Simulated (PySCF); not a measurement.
From one molecule to another.

First species: ZrCpCl3, C5H5Cl3Zr (singlet state).
Geometry (PBE0-D3(BJ)/def2-SVP, Å), atoms numbered from 1 in this order:
```xyz
14
C5H5Cl3Zr angstrom
Zr     0.0760   -0.0002   -1.3496
C     -1.2475   -0.0905    0.7524
C     -0.5020    1.1136    0.8083
C      0.8692    0.7739    0.8841
C      0.9720   -0.6411    0.8912
C     -0.3353   -1.1746    0.8138
H     -2.3309   -0.1712    0.6617
H     -0.9110    2.1218    0.7670
H      1.7043    1.4740    0.9124
H      1.8985   -1.2130    0.9278
H     -0.5971   -2.2312    0.7808
Cl     2.2998   -0.0031   -2.1206
Cl    -0.9589    1.8654   -2.3443
Cl    -0.9566   -1.8674   -2.3417
```

Second species: SiCl3(OiPr), C₃H₇Cl₃OSi.
SMILES: `CC(C)O[Si](Cl)(Cl)Cl`

Levels: B3LYP/def2-SVPD for HOMO energy, LUMO energy, HOMO–LUMO gap and static isotropic polarisability; TDDFT B3LYP/def2-SVPD for lowest singlet excitation; TDA B3LYP/def2-SVPD for lowest triplet excitation (Tamm–Dancoff). Geometries: PBE0-D3(BJ)/def2-SVP. All species are isolated and taken at one optimised geometry (atoms past krypton carry core potentials, spin–orbit coupling is left out). Electronic properties by PySCF.

| property | column X | column Y |
| --- | --- | --- |
| HOMO energy | -8.62 eV | -7.82 eV |
| LUMO energy | -0.67 eV | -2.35 eV |
| HOMO–LUMO gap | 7.95 eV | 5.47 eV |
| lowest singlet excitation | 6.99 eV | 4.37 eV |
| lowest triplet excitation (Tamm–Dancoff) | 6.76 eV | 4.13 eV |
| static isotropic polarisability | 104.3 au | 132.7 au |

Question: Which column belongs to which species?

Answer: Column X is the second species and column Y the first. The first has 14 atoms and 126 electrons, the second 15 and 98.

Question: How does each property change from the first species to the second?

Answer: HOMO energy -0.80 eV; LUMO energy +1.68 eV; HOMO–LUMO gap +2.48 eV; lowest singlet excitation +2.62 eV; lowest triplet excitation (Tamm–Dancoff) +2.63 eV; static isotropic polarisability -28.4 au.

On the first: The vertical singlet–triplet gap S1 − T1 is 0.24 eV (TDDFT singlet less Tamm–Dancoff triplet). The polarisability is 19.66 Å³ as a volume (1 au = 0.148185 Å³). Atoms past krypton carry effective core potentials; spin–orbit coupling is left out.

On the second: S1 lies 0.96 eV below the HOMO–LUMO gap; its leading configuration is HOMO→LUMO, weight 0.97. The principal polarisabilities are 98.0, 103.2 and 111.8 au; their mean is the isotropic value.

Run times: of two timed runs behind this (TDDFT B3LYP/def2-SVPD; inputs of 14 to 15 atoms), the shorter needed 71 s of wall time and the longer 77 s, on one thread of Arm Neoverse V1 or Arm Neoverse V2. The hosts were shared, so the times are rough.
